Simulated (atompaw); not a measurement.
americium: PAW (atompaw) pseudisation with PBE, scalar-relativistic reference atom.

atompaw 4.2.0.5 was run on this input:

```
Am 95
GGA-PBE scalarrelativistic loggrid 2001 logderivrange -6 5 276
7 7 6 5 0 0
7 0 1.5
7 1 0
6 2 0
5 3 7
0 0 0
c
c
c
c
c
v
v
c
c
c
c
v
v
c
c
c
v
c
v
3
3.00 2.70 2.80 2.95
n
n
y
3.7
n
y
2.45
n
custom rrkj gramschmidtortho besselshape
bessel
2.15
3.00
2.80
3.00
3.00
3.00
1.85
3.00
PWSCFOUT
UPFDX 0.0125d0 UPFXMIN -7.d0 UPFZMESH 95.d0
END
```

Command:

```bash
atompaw < Am.input > Am.log
```

The program printed (summary file):

```
Completed calculations for Am (AE)

 Exchange-correlation type: GGA, Perdew-Burke-Ernzerhof

 Radial integration grid is logarithmic
 r0 =   7.3182042E-05 h =   6.9522940E-03   n =      2001 rmax =   8.0000000E+01

 Scalar relativistic calculation

 AEatom converged in  38 iterations
   nz     =  95.00
   delta  =       1.038811475397E-15

 All Electron Orbital energies:
  n  l      occupancy      energy
  1  0      2.0000000E+00 -9.2361639E+03
  2  0      2.0000000E+00 -1.7484633E+03
  3  0      2.0000000E+00 -4.4610228E+02
  4  0      2.0000000E+00 -1.1590266E+02
  5  0      2.0000000E+00 -2.6176665E+01
  6  0      2.0000000E+00 -3.9579942E+00
  7  0      1.5000000E+00 -4.6810789E-01
  2  1      6.0000000E+00 -1.4340369E+03
  3  1      6.0000000E+00 -3.5957012E+02
  4  1      6.0000000E+00 -8.7699255E+01
  5  1      6.0000000E+00 -1.7326924E+01
  6  1      6.0000000E+00 -1.9030066E+00
  7  1      0.0000000E+00 -2.1376820E-01
  3  2      1.0000000E+01 -2.8860864E+02
  4  2      1.0000000E+01 -6.0728958E+01
  5  2      1.0000000E+01 -8.3897383E+00
  6  2      0.0000000E+00 -2.8087740E-01
  4  3      1.4000000E+01 -3.2608281E+01
  5  3      7.0000000E+00 -4.0639792E-01

 Total energy
   Total                    :   -60780.66970312509511

 ---
 Completed calculations for Am (SC)

 Exchange-correlation type: GGA, Perdew-Burke-Ernzerhof

 Radial integration grid is logarithmic
 r0 =   7.3182042E-05 h =   6.9522940E-03   n =      2001 rmax =   8.0000000E+01

 Scalar relativistic calculation

 SCatom converged in   6 iterations
   nz     =  95.00
   delta  =       5.028682124717E-17

 Valence Electron Orbital energies:
  n  l      occupancy      energy
   6  0      2.0000000E+00 -3.9579942E+00
   7  0      1.5000000E+00 -4.6810789E-01
   6  1      6.0000000E+00 -1.9030066E+00
   7  1      0.0000000E+00 -2.1376819E-01
   6  2      0.0000000E+00 -2.8087739E-01
   5  3      7.0000000E+00 -4.0639792E-01

 Total energy
   Total                    :   -60780.66970312500780
   Valence                  :    -1138.92899992238108

 PAW parameters:
       lmax =            3
         rc =    3.0057298732637454
        irc =         1529
   rc_shape =    2.7080622393161145
    rc_vloc =    2.8038563336152569
    rc_core =    2.9642246453060310
   Vloc: truncated form - Vps(r)=A.sin(qr)/r for r<rc
   Projector type: RRKJ pseudization + Gram-Schmidt ortho.
   Bessel compensation charge shape zeroed at   2.7081E+00

 Number of basis functions     8
 No.   n  nodes  l      Energy         Cp coeff         Occ
  1    6    5    0   -0.3957994E+01  0.1000000E+01  0.2000000E+01
  2    7    6    0   -0.4681079E+00  0.7452052E+00  0.1500000E+01
  3    6    4    1   -0.1903007E+01  0.1000000E+01  0.6000000E+01
  4    7    5    1   -0.2137682E+00  0.5535883E+00  0.0000000E+00
  5    6    3    2   -0.2808774E+00  0.1000000E+01  0.0000000E+00
  6  999    4    2    0.3700000E+01  0.3715063E+02  0.0000000E+00
  7    5    1    3   -0.4063979E+00  0.1000000E+01  0.7000000E+01
  8  999    2    3    0.2450000E+01  0.7521888E+00  0.0000000E+00

 Eigenvalues of overlap operator (in the basis of projectors):
    1        1.89175578E-01
    2        2.25190475E-01
    3        4.64047123E-01
    4        2.21305053E+00
    5        8.21758843E+00
    6        1.18326413E+01
    7        2.09777614E+01
    8        1.53046692E+02

 Orbital leakage outside PAW augmentation regions
   orb  is_core?  %out_of_sphere
   1 0    T           0.00
   2 0    T           0.00
   3 0    T           0.00
   4 0    T           0.00
   5 0    T           0.00
   6 0    F           0.31
   7 0    F          74.07
   2 1    T           0.00
   3 1    T           0.00
   4 1    T          -0.00
   5 1    T           0.00
   6 1    F           3.46
   7 1    F          94.24
   3 2    T           0.00
   4 2    T           0.00
   5 2    T           0.00
   6 2    F          50.36
   4 3    T           0.00
   5 3    F           3.26

 Summary of PAW energies
   Total valence energy     :  -1138.92900037158483
   Smooth energy            :     72.64048042426815
   One center               :  -1211.56948079585300
   Smooth kinetic           :     45.72476835552109
   Vloc energy              :     31.92307043513562
   Smooth exch-corr         :    -14.69053079888944
   One-center xc            :   -986.15571799676127
```

The run took about 11 s on one core of a shared server CPU.
